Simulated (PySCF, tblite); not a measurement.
Isomers of C6H13FSi, one GFN2-xTB conformer each. Single-point energies are computed at PBE0/pcSseg-1 (PySCF, gas phase, no added dispersion term), electronic only.

Problem. Rank them by PBE0/pcSseg-1 energy, lowest first (kJ/mol).
A. `[CH3:1][C:2]([CH3:3])=[CH:4][SiH2:5][C@@H:6]([CH3:7])[F:8]` with C2–C4–Si5–C6 176°, C4–Si5–C6–C7 68°
B. `[F:1][CH2:2][C@H:3]1[CH2:4][CH2:5][CH2:6][SiH2:7][CH2:8]1` with F1–C2–C3–C4 -60°, C2–C3–C4–C5 -168°, C3–C4–C5–C6 -70°, C4–C5–C6–Si7 57°, C5–C6–Si7–C8 -43°
C. `[CH2:1]=[C:2]([CH3:3])[SiH2:4][C@H:5]([F:6])[CH2:7][CH3:8]` with C1–C2–Si4–C5 115°, C2–Si4–C5–F6 70°, Si4–C5–C7–C8 -177°

Solution. B (0.0), A (90.6), C (101.8).

As drawn, the highest has a C=C bond outside aromatic rings, which the lowest lacks. GFN2-xTB itself gives, in the same order: 0.0, 99.3, 123.3. Both levels put the same isomer lowest; measured from each level's own lowest isomer, the values differ by up to 21.5 kJ/mol (C=C(C)[SiH2][C@H](F)CC: 123.3 against 101.8).

Problem. Which frontier levels, dipoles and rotational constants go with these structures?

Solution. 
```csv
SMILES,"HOMO (eV, PBE0/pcSseg-1)",LUMO (eV),dipole (D),"A, B, C (MHz)"
FC[C@H]1CCC[SiH2]C1,-7.87,1.16,1.50,"2813, 1115, 905.4"
CC(C)=C[SiH2][C@@H](C)F,-7.35,-0.27,3.17,"3685, 697.5, 619.4"
C=C(C)[SiH2][C@H](F)CC,-7.48,-0.16,1.39,"2359, 970.8, 942.8"
```

Problem. What happens when harmonic zero-point energies from GFN2-xTB frequencies are added?

Solution. 
| SMILES | ZPE (kJ/mol) | electronic (kJ/mol) | with ZPE (kJ/mol) |
| --- | --- | --- | --- |
| FC[C@H]1CCC[SiH2]C1 | 460.6 | 0.0 | 0.0 |
| CC(C)=C[SiH2][C@@H](C)F | 445.4 | 90.6 | 75.5 |
| C=C(C)[SiH2][C@H](F)CC | 447.2 | 101.8 | 88.4 |

The zero-point energies span 15.2 kJ/mol. The order is unchanged.

Problem. As an exercise, what shares would exp(−E/RT) give at 2000 K from these electronic energies alone (no entropy, no degeneracies)?

Solution. RT = 16.629 kJ/mol: FC[C@H]1CCC[SiH2]C1 99.4 %, CC(C)=C[SiH2][C@@H](C)F 0.4 %, C=C(C)[SiH2][C@H](F)CC 0.2 %.

Wall time of the runs with 21 atoms in the input, where recorded: PBE0/pcSseg-1 NMR shielding in PySCF (3 runs), 26 to 94 s each. They ran on one thread of Arm Neoverse V2 or Intel Xeon 6975P-C (where recorded). The times give a sense of scale. Some hosts were shared with other jobs.
